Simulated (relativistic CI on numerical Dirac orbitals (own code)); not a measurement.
# What each ingredient does to the levels of Fr21+

Base calculation: Dirac-Coulomb-Breit CI, KLI orbitals optimised for each configuration, model QED (radiative potential, 1s self-energy scaled to tabulated hydrogen-like ionisation energies), unscaled Slater integrals.

Configuration list (outside the closed core [Kr] 4d10): 4f14 5s2 5p4, 4f14 5s 5p5, 4f14 5s2 5p3 5d, 4f14 5p6, 4f14 5s 5p4 5d, 4f14 5s2 5p3 5f, 4f13 5s2 5p5, 4f14 5s 5p4 5f, 4f14 5s2 5p3 5g, 4f14 5s2 5p3 6s, 4f14 5p5 5d. Double excitations out of closed p, d and f shells are left out; levels of such configurations are missing from the list, as are those of other unlisted configurations, and high levels can miss mixing partners.

Variants: (1) P86 correlation estimate; (2) configuration mixing switched off; (3) one mean potential for all configurations. Shifts of the energy above 4f14 5s2 5p4 3P_2, in cm⁻¹, for the lowest level and the first level of each name with at least 55 % of one term (blank where a level changes its place among those of its configuration and J or its character, or is not in the variant):

```tsv
Level	Base	Δ(1)	Δ(2)	Δ(3)
4f14 5s2 5p4 3P_2	0	0	0	0
4f14 5s2 5p4 1S_0	45093	-7	-3005	-5
4f14 5s2 5p4 3P_1	347797	+4	+1306	-158
4f14 5s2 5p4 1D_2	368756	+7	+2570	-145
4f14 5s2 5p3 5d 3P°_0	706673	+1747	-6937	-577
4f14 5s2 5p4 3P_0	735564	+11	+3596	-311
4f14 5s2 5p3 5d 3G°_5	1120663	+1757	-5259	-486
4f13 5s2 5p5 3F_4	1296388	+3574	-9321	+16456
4f13 5s2 5p5 3G_5	1306348	+3574	-9746	+16290
4f13 5s2 5p5 1D_2	1323241	+3573	-9750	+16314
4f13 5s2 5p5 3D_1	1378927	+3573	-9366	+17385
4f14 5s 5p4 5d 5F_5	1526418	+2568	+5384	-577
```

At this charge energies of transitions that change n are usually good to better than 1 %, and those within a shell (Δn = 0) to a few per cent.

Ionisation energy from the two ground configurations alone: base 569.762 eV; P86 correlation estimate 571.399 eV. The NIST ASD value (theoretical) is 590 eV. The gap of more than 2 % comes from missing correlation, or from a tabulated value that is itself an estimate.

LS names give the leading component of a level, which can be under half, so a name can repeat, a term be missing and a line seem to break the LS rules.

Cost: 4 timed runs behind this took 0.72 to 1.5 s of wall time each, on one thread of Intel Xeon Platinum 8259CL (Skylake/Cascade Lake). The hosts were shared, so the times are rough.
